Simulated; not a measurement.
Results of a calculation; reference values are marked as such.
All-electron atom: Pr V in [Xe] 4f1.

Level of theory: Dirac Kohn-Sham, LDA (Slater exchange, Perdew-Wang correlation), spin-unpolarised, spherical densities, finite nucleus; open shells fill j = l - 1/2 first; Fermi nuclear charge, rms radius 4.8919 fm (a radial shooting solver on a logarithmic mesh with Libxc functionals).

Energy parts (hartree):
| part | energy |
|---|---|
| total | -9232.5572 |
| kinetic | 9927.8141 |
| electron-nucleus | -22433.3782 |
| Hartree | 3481.0718 |
| exchange-correlation | -208.0650 |

Orbitals (lengths in bohr, moments of r in powers of bohr; r(max) is where P^2 peaks):
orbital  occ.  eigenvalue (hartree)      <r^2>      <r^4>   r(max)  small-component weight
1s1/2       2             -1535.470  0.0007908  1.650e-06  0.01543                4.77e-02
2s1/2       2             -248.5561    0.01249  0.0002698  0.08749                1.04e-02
2p1/2       2             -235.1227   0.009140  0.0001691  0.06652                1.04e-02
2p3/2       4             -217.4275    0.01040  0.0002125  0.07188                9.79e-03
3s1/2       2             -55.16291    0.08491    0.01092   0.2496                3.20e-03
3p1/2       2             -49.43486    0.07979    0.01011   0.2363                3.14e-03
3p3/2       4             -45.93233    0.08726    0.01202   0.2479                2.96e-03
3d3/2       4             -35.89187    0.07107   0.009096   0.1986                2.85e-03
3d5/2       6             -35.13667    0.07318   0.009598   0.2018                2.79e-03
4s1/2       2             -12.46256     0.4340     0.2736   0.5783                1.01e-03
4p1/2       2             -10.31194     0.4610     0.3172   0.5861                9.40e-04
4p3/2       4              -9.54106     0.5012     0.3748   0.6109                8.79e-04
4d3/2       4              -5.99311     0.5865     0.5549   0.6275                7.35e-04
4d5/2       6              -5.85580     0.6022     0.5847   0.6355                7.19e-04
4f5/2       1              -1.80512      1.070      2.530   0.6575                4.22e-04
4f7/2       0              -1.78843      1.086      2.605   0.6617                4.17e-04
5s1/2       2              -2.98114      2.276      7.434    1.310                2.45e-04
5p1/2       2              -2.35068      2.745      11.02    1.415                2.05e-04
5p3/2       4              -2.21984      2.981      12.96    1.476                1.91e-04
5d3/2       0              -1.33152      4.831      35.34    1.821                1.20e-04
5d5/2       0              -1.31507      4.940      36.89    1.844                1.18e-04
5f5/2       0              -0.60632      14.25      311.7    3.130                5.00e-05
5f7/2       0              -0.60493      14.33      315.2    3.141                4.99e-05
6s1/2       0              -1.09783      10.08      140.1    2.869                7.13e-05
6p1/2       0              -0.90614      12.60      220.4    3.200                6.02e-05
6p3/2       0              -0.87382      13.44      250.1    3.313                5.73e-05

The highest occupied level is 4f5/2 at -49.120 eV. The density falls to 0.001 e/bohr^3 at r = 3.26 bohr.

The run behind this needed 0.15 s of wall time on one thread (processor not recorded).
